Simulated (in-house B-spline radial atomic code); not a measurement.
Radial electron density of At VIII (At7+), [Kr] 4d10 4f14 5s2 (5p1/2)2 (5p3/2)3 5d10 9s1. Level of theory: Dirac-Hartree-Fock, average of the jj configuration, Fermi nucleus of rms radius 5.53912 fm; calculated with a radial B-spline atomic code at the basis-set limit.

Columns: r (bohr), 4πr²n(r) (electrons per bohr), bar.

```
0.000384    3.675 #
0.000491    5.352 #
0.000628    7.737 ##
0.000803    11.09 ###
 0.00103    15.81 ####
 0.00131    22.03 ######
 0.00168     30.6 ########
 0.00214    41.39 ###########
 0.00274     55.1 ###############
  0.0035    71.12 ####################
 0.00447    88.59 ########################
 0.00572    105.7 #############################
 0.00731    119.3 #################################
 0.00934    126.3 ###################################
  0.0119    125.1 ###################################
  0.0153    117.6 #################################
  0.0195    111.7 ###############################
  0.0249    116.7 ################################
  0.0319    135.9 ######################################
  0.0407    156.6 ###########################################
   0.052    159.1 ############################################
  0.0665    140.3 #######################################
   0.085    128.4 ###################################
   0.109    143.6 ########################################
   0.139    151.9 ##########################################
   0.178    119.5 #################################
   0.227    89.62 #########################
    0.29    99.81 ############################
   0.371    101.2 ############################
   0.474    65.84 ##################
   0.606    36.16 ##########
   0.774    28.49 ########
   0.989    22.03 ######
    1.26    11.35 ###
    1.62    3.324 #
    2.07   0.5744 
    2.64   0.1107 
    3.37  0.01035 
    4.31   0.1287 
    5.51 0.001704 
    7.05   0.2496 
    9.01   0.1362 
    11.5 0.009036 
    14.7 6.687e-05 
    18.8 3.144e-08 
      24 2.664e-10
```

On this grid the curve has 6 maxima, near 0.00934, 0.052, 0.139, 0.371, 4.31, 7.05 bohr.

The 9s1/2 radial function P(r) = rR(r), positive near the nucleus, with its small component Q(r) (sign convention: Q ≈ (P' + κP/r)/2c):

```json
{"r (bohr)": "0.000235", "P": "0.00544", "Q": "-0.001701"}
{"r (bohr)": "0.000384", "P": "0.007947", "Q": "-0.002656"}
{"r (bohr)": "0.000628", "P": "0.01145", "Q": "-0.003965"}
{"r (bohr)": "0.00103", "P": "0.01624", "Q": "-0.00577"}
{"r (bohr)": "0.00168", "P": "0.02229", "Q": "-0.008151"}
{"r (bohr)": "0.00274", "P": "0.02917", "Q": "-0.01114"}
{"r (bohr)": "0.00447", "P": "0.03508", "Q": "-0.01446"}
{"r (bohr)": "0.00731", "P": "0.03567", "Q": "-0.0172"}
{"r (bohr)": "0.0119", "P": "0.0236", "Q": "-0.01744"}
{"r (bohr)": "0.0195", "P": "-0.007842", "Q": "-0.01247"}
{"r (bohr)": "0.0319", "P": "-0.04722", "Q": "-0.00151"}
{"r (bohr)": "0.052", "P": "-0.04593", "Q": "0.009012"}
{"r (bohr)": "0.085", "P": "0.03476", "Q": "0.006905"}
{"r (bohr)": "0.139", "P": "0.07043", "Q": "-0.005266"}
{"r (bohr)": "0.227", "P": "-0.07452", "Q": "-0.003643"}
{"r (bohr)": "0.371", "P": "-0.04449", "Q": "0.005005"}
{"r (bohr)": "0.606", "P": "0.162", "Q": "-0.000845"}
{"r (bohr)": "0.989", "P": "-0.1088", "Q": "-0.002492"}
{"r (bohr)": "1.62", "P": "-0.09948", "Q": "0.00257"}
{"r (bohr)": "2.64", "P": "0.2654", "Q": "-0.001301"}
{"r (bohr)": "4.31", "P": "-0.3587", "Q": "0.0005149"}
{"r (bohr)": "7.05", "P": "0.4996", "Q": "8.667e-05"}
{"r (bohr)": "11.5", "P": "0.09506", "Q": "-0.0002607"}
```

The calculation behind this took 1.5 s of wall time on one thread (processor not recorded).
